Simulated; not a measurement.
## One step, two centres

Four-centre ligand exchange, with the central atom changed down its group and all else kept; in the first member these bonds form or tighten: As–B, H–O; these break or loosen: As–H, B–O.

Gas-phase electronic energies, without zero-point energy, by CCSD(T) at an estimated basis limit (MP2 extrapolated from triple and quadruple zeta, plus CCSD(T) − MP2 in triple zeta); the program, def2-TZVPP and QZVPP, frozen cores, on PBE0-D4/def2-TZVP structures. Extrapolation: Hartree–Fock as exp(−7.88 √X), correlation as X^−2.97. All energies, in kJ/mol, count from the separated reactants, without counterpoise correction; the start and end structures are the complexes reached by relaxing down from the saddle, and deeper ones may exist. Brackets give SMILES, or, where every atom is bracketed, only which atoms are joined. Steps whose reference was doubtful or whose search ended elsewhere are left out.

| reactants | products | start structure | saddle | end structure | saddle by PBE0-D4/TZ |
| --- | --- | --- | --- | --- | --- |
| CH₅BO ([BH2][O][CH3]) + AsH₃ | BAsH₄ ([BH2][AsH2]) + CH₄O ([CH3][OH]), still joined by a dative B–O bond | -7.4 | 153.3 | 48.4 | 130.5 |
| CH₅GaO ([CH3][O][GaH2]) + AsH₃ | GaAsH₄ ([GaH2][AsH2]) + CH₄O ([CH3][OH]), still joined by a dative Ga–O bond | -33.4 | ? | -69.3 | 40.1 |

Q: What is the height of the saddle for CH₅GaO ([CH3][O][GaH2]) + AsH₃? (An estimate is asked for; the value comes from the calculation.)

A: Computed: 52.2 kJ/mol relative to the separated reactants, the lower of the two; above its start structure the barrier is 52.2 − (-33.4) ≈ 85.5 kJ/mol.

Q: How do the PBE0-D4 saddles lie against the coupled-cluster estimate?

A: Both lower, by 12.1 to 22.8 kJ/mol.

No T1 diagnostic of these runs exceeds 0.016. The filled d shells of As, Ga are correlated in sets not built for that, so values that involve them are less sure.

For scale, one of the runs: CCSD(T)/def2-TZVPP, 270 basis functions, launched by `dft run in.yaml --threads 8 --pin off --events-out ev --progress --plain --max-ram 19148MiB`. The run took 4.4 min on 8 CPU threads of an Arm Neoverse V2 (shared host), with 7.3 GiB of host memory at its peak.
